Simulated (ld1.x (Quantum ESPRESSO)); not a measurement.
**BP86 ultrasoft dataset for plutonium, non-relativistic all-electron reference.**

- Element: plutonium
- Generator: ld1.x (Quantum ESPRESSO) 7.5
- Type: ultrasoft
- Functional: BP86
- Relativity: non-relativistic
- Frozen core: [Xe] 4f14 5d10
- Valence charge: 16
- Reference configuration: 5f6 6s2 6p6 6d0 7s2 7p0
- Partial waves: 6s (bound): rcut 2.10, rcutus 2.35 bohr; 7s (bound): rcut 2.10, rcutus 2.35 bohr; 6p (bound): rcut 2.80, rcutus 3.25 bohr; 7p (bound, empty): rcut 2.80, rcutus 3.25 bohr; 6d (bound, empty): rcut 1.95, rcutus 2.65 bohr; 6d channel at 1.15 Ry: rcut 1.95, rcutus 2.65 bohr; 5f (bound): rcut 1.10, rcutus 1.35 bohr; 5f channel at 2.45 Ry: rcut 1.10, rcutus 1.35 bohr
- Local potential: all-electron potential smoothed inside 2.85 bohr (lloc = -2)
- Core correction: none
- Augmentation charge: built from norm-conserving waves at rcut, not smoothed further

All-electron outer shells of the reference configuration (BP86, non-relativistic, ld1.x):

```tsv
shell	level (eV)	outermost node (bohr)	outermost maximum (bohr)
5p	-202.06	0.42	0.72
5d	-110.86	0.42	0.76
6s	-35.11	0.86	1.50
6p	-21.08	0.90	1.66
5f	-8.34	0.41	0.93
7s	-3.34	1.99	4.13
6d	-2.82	1.03	2.33
7p	-1.42	2.30	5.24
```

Calculated quality:

* Configuration tests: test run stopped at test 2 of 7 (negative rho)
* Lowest eigenvalue of the overlap operator: -0.17 (d channel); it is negative, so in a basis up to 400 Ry S is not positive definite and the file is unfit for use

An occupied level of the Bessel-basis test differs from the generator's by 0.48 Ry, so cutoffs and ghosts were not judged. Its overlap operator is not positive definite in a basis up to 400 Ry (lowest eigenvalue d -0.17), so the file is unfit for use: the generalised eigenproblem breaks down once the basis is large enough, and its test numbers describe a broken file. The potential misses its own reference levels by up to 1.3 eV, so it is not fit for use.

Generation and tests took about 2.4 s on one core of a shared server CPU.
